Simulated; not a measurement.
Reaction (redistribution): `C[NH][Al]([F])[Br]` + `NC[SiH3]` → `[F][AlH][Br]` + `CNC(N)[SiH3]`

Computed with an electronic-structure code on PBE0-D4/def2-TZVP structures; ΔE is electronic, products minus reactants. CCSD(T)/CBS adds triple-zeta CCSD(T) − MP2 to the extrapolated MP2 energy (def2 sets, frozen cores). For Br outer-core shells are correlated without core-valence functions, which leaves a few kJ/mol of doubt a bond. Scalar relativity is left out up to krypton. One conformer a species, not always the lowest.

```tsv
level	ΔE (eV)
SCS-MP2/def2-TZVPP	1.52
MP2/def2-QZVPP	1.52
```

(1) What does CCSD(T)/CBS give? (An estimate is asked.)

Largest T1 diagnostic among the species: 0.011.

## Answers

(1) The program gave: +1.48 eV. The listed levels differ from it by 0.04, 0.04 eV.

From PBE to PBE0 (25 % exact exchange), in def2-TZVPP and without D4, ΔE moves by +0.06 eV. In def2-TZVPP, CCSD(T) changes the Hartree–Fock value by −0.13 eV (the triples alone add −0.04 eV) and MP2 changes it by −0.08 eV.

CCSD(T)/CBS has its own doubt, a few kJ/mol and more with outer-core shells, so smaller differences from it don't rank the levels.

Wall times of runs on species here (4 to 15 atoms): PBE0-D4/def2-TZVPP single point (4 runs), 0.6 to 4.1 s each; CCSD(T)/def2-TZVPP single point (4 runs), 5 s to 17 min each. They ran on 2 to 4 threads of various AMD EPYC and Arm Neoverse processors (where recorded). Some hosts were shared with other jobs. The program was a development build.
